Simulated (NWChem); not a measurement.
Species: CH2ClNO2Si; SMILES O[Si@@]1(Cl)N=CO1

```xyz
8

O      1.8945     0.2518     0.0319
Si     0.2874    -0.0258    -0.0517
Cl    -0.6185     1.7955    -0.0138
N     -0.3621    -1.2679    -1.1406
C     -0.7252    -1.8256    -0.0395
O     -0.3738    -1.1340     1.1121
H      2.4782    -0.5146    -0.0769
H     -1.2676    -2.7611     0.1040
```
Atoms are numbered in this order, from 1.

Results from NWChem. The geometry was optimised at B3LYP/6-31G* (spherical d). B3LYP is NWChem's, with the RPA form of VWN correlation. Vertical excitations in the gas phase; the lowest state need not have the same character in each row.

```csv
level,"lowest excitation, singlet (eV)",oscillator strength of that lowest state,orbital gap (eV)
"PBE/def2-SVP, TDA",5.01,0.000,4.78
"B3LYP/def2-SVP, TDA",5.34,0.001,6.94
"BHandHLYP/def2-SVP, TDA",5.79,0.001,10.16
"Hartree-Fock/def2-SVP, CIS",6.55,0.002,15.21
```
